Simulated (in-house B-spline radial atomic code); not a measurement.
Orbital energies and mean radii along the 91-electron series, configuration [Rn] 5f5. The effective charge is n√(-2ε), a non-relativistic measure. Computed with a radial B-spline atomic code at the basis-set limit: Dirac-Hartree-Fock, average of the configuration, finite nuclei.

```json
{"ion": "Np2+", "Z": "93", "energy of 6s1/2 (Eh)": "-2.569", "mean radius of 6s1/2 (bohr)": "1.4795", "energy of 5d3/2 (Eh)": "-4.9175", "mean radius of 5d3/2 (bohr)": "0.85172", "effective charge of 6s1/2": "13.6"}
{"ion": "Pu3+", "Z": "94", "energy of 6s1/2 (Eh)": "?", "mean radius of 6s1/2 (bohr)": "?", "energy of 5d3/2 (Eh)": "?", "mean radius of 5d3/2 (bohr)": "?", "effective charge of 6s1/2": "?"}
{"ion": "Am4+", "Z": "95", "energy of 6s1/2 (Eh)": "-3.7847", "mean radius of 6s1/2 (bohr)": "1.3723", "energy of 5d3/2 (Eh)": "-6.5566", "mean radius of 5d3/2 (bohr)": "0.80756", "effective charge of 6s1/2": "16.507"}
{"ion": "Cm5+", "Z": "96", "energy of 6s1/2 (Eh)": "?", "mean radius of 6s1/2 (bohr)": "?", "energy of 5d3/2 (Eh)": "?", "mean radius of 5d3/2 (bohr)": "?", "effective charge of 6s1/2": "?"}
{"ion": "Bk6+", "Z": "97", "energy of 6s1/2 (Eh)": "-5.2242", "mean radius of 6s1/2 (bohr)": "1.2756", "energy of 5d3/2 (Eh)": "-8.4796", "mean radius of 5d3/2 (bohr)": "0.76675", "effective charge of 6s1/2": "19.394"}
```

Problem. Fill in the row of Pu3+.

Solution. energy of 6s1/2 (Eh): -3.1436; mean radius of 6s1/2 (bohr): 1.4252; energy of 5d3/2 (Eh): -5.6948; mean radius of 5d3/2 (bohr): 0.82929; effective charge of 6s1/2: 15.044.

Problem. Fill in the row of Cm5+.

Solution. energy of 6s1/2 (Eh): -4.48; mean radius of 6s1/2 (bohr): 1.3223; energy of 5d3/2 (Eh): -7.4873; mean radius of 5d3/2 (bohr): 0.7867; effective charge of 6s1/2: 17.96.

Problem. How does the screening of 6s1/2 change?

Solution. Z less the effective charge goes from 79.40 at Z = 93 to 77.61 at Z = 97; as the effective charge is taken from the energy by the non-relativistic formula, relativistic binding enters this too.

Timing: 5 timed runs behind this took 1.8 to 2.3 s of wall time each (median 2.2 s), on one thread (processor not recorded).
